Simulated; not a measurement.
Reactions of `C[SiH2]CF`.

Gas-phase electronic energies from the program, PBE0-D4/def2-TZVP geometries. CCSD(T)/CBS adds triple-zeta CCSD(T) − MP2 to the extrapolated MP2 energy (def2 sets, frozen cores). This one scheme is used for every species. DFT in def2-TZVPP. Triplets are unrestricted, without spin–orbit coupling. def2 core potentials past Kr. For As, Te outer-core shells are correlated without core-valence functions, which leaves a few kJ/mol of doubt a bond. Scalar relativity is left out up to krypton. One conformer a species, not always the lowest.

| reaction | CCSD(T)/CBS(def2) (kcal/mol) |
| --- | --- |
| `C[SiH2]CF` + `C[Te][SiH2]O` → `O[SiH2][SiH2]CF` + `C[Te]C` | 24.6 |
| `C[SiH2]CF` → `FCC[SiH3]` | ? |
| `C[SiH2]CF` + `O[AsH2]` → `C[SiH2][AsH]O` + `CF` | ? |
| `C[SiH2]CF` + `C=CC(N)=O` → `C[SiH2]C(N)=O` + `C=CCF` | 2.1 |
| `C[SiH2]CF` + `[AlH2][SH]` → `C[SiH2]C[S][AlH2]` + H–F | -6.5 |
| `C[SiH2]CF` + `S[SiH](Cl)Cl` → `C[SiH2]S[SiH](Cl)Cl` + `CF` | ? |
| `C[SiH2]CF` + H–F → `FC[SiH2]F` + CH₄ | -31.8 |
| `C[SiH2]CF` → `CC(F)[SiH3]` | 7.4 |
| `C[SiH2]CF` → `FC[SiH3]` + `[CH2]` (triplet) | 114.8 |
| `C[SiH2]CF` → `C[SiH2]F` + `[CH2]` (triplet) | 53.3 |

Problem. Fill in the missing values. (An estimate is asked.)

Solution. Computed: `C[SiH2]CF` → `FCC[SiH3]`: +4.0 kcal/mol; `C[SiH2]CF` + `O[AsH2]` → `C[SiH2][AsH]O` + `CF`: -11.3 kcal/mol; `C[SiH2]CF` + `S[SiH](Cl)Cl` → `C[SiH2]S[SiH](Cl)Cl` + `CF`: -22.3 kcal/mol.

Largest T1 diagnostic: 0.015, for `C=CC(N)=O`.

Wall times of runs on species here (2 to 14 atoms): PBE0-D4/def2-TZVPP single point (22 runs), 0.15 to 6 s each on 2 to 4 threads, plus one NVIDIA H100 GPU for one of the runs; PBE0-D4/def2-TZVP vibrational analysis (17 runs), 1.2 s to 3.5 min each on 2 to 4 threads. They ran on various AMD EPYC and Arm Neoverse processors (where recorded). Some hosts and some GPUs were shared, so the times are rough. The program was a development build.
